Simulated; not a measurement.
Reactions of C₃H₉NSi (`CN=C(C)[SiH3]`).

Computed with an electronic-structure code on PBE0-D4/def2-TZVP structures; ΔE is electronic, products minus reactants. CCSD(T)/CBS adds triple-zeta CCSD(T) − MP2 to the extrapolated MP2 energy (def2 sets, frozen cores). This one scheme is used for every species. Double bonds are as drawn, so ΔE can hold a change between cis and trans. Elements past krypton have def2 core potentials. For Sn, Y outer-core shells are correlated without core-valence functions, which leaves a few kJ/mol of doubt a bond. Each species was taken in one conformer, which may not be the lowest.

(1) Order these by ΔE at CCSD(T)/CBS, lowest first. (Best estimate.)
A. `C/N=C(\C)[SiH3]` + `NBO` → `NBO[SiH3]` + `C/C=N/C`
B. `C/N=C(\C)[SiH3]` + `OBC(F)[SiH3]` → `FC([SiH3])B[SiH3]` + `C/N=C(\C)O`
C. `C/N=C(\C)[SiH3]` + `CC(C)BO` → `CC(C)[SiH3]` + `C/N=C(\C)BO`
D. `C/N=C(\C)[SiH3]` + `COB(O)S` → `COB(S)OC` + `C/N=C\[SiH3]`
E. `C/N=C(\C)[SiH3]` → `C=CN(C)[SiH3]`
F. `C/N=C(\C)[SiH3]` + H₂S → `[SiH3]S` + `C/C=N/C`
G. `C/N=C(\C)[SiH3]` + `C[N](C)[Y]([OH])[OH]` → `C[N](C)[Y]([OH])[O][SiH3]` + `C/C=N/C`
H. `C/N=C(\C)[SiH3]` + `[OH][SnH2][Cl]` → `[SiH3][O][SnH2][Cl]` + `C/C=N/C`

Largest T1 diagnostic: 0.014, for `FC([SiH3])B[SiH3]`.

Results:

(1) G (-33.5 kcal/mol), H (-31.0 kcal/mol), A (-27.3 kcal/mol), F (-19.0 kcal/mol), E (-13.4 kcal/mol), C (-3.8 kcal/mol), D (+16.8 kcal/mol), B (+34.5 kcal/mol).

Wall-clock times of runs on species here: PBE0-D4/def2-TZVP vibrational analysis (14 runs), 2.9 s to 4 min each. They ran on 2 to 4 threads of various AMD EPYC, Arm Neoverse and Intel Xeon processors (where recorded), plus one NVIDIA H100 GPU for one of the runs. Some shared hosts and GPUs; development build.
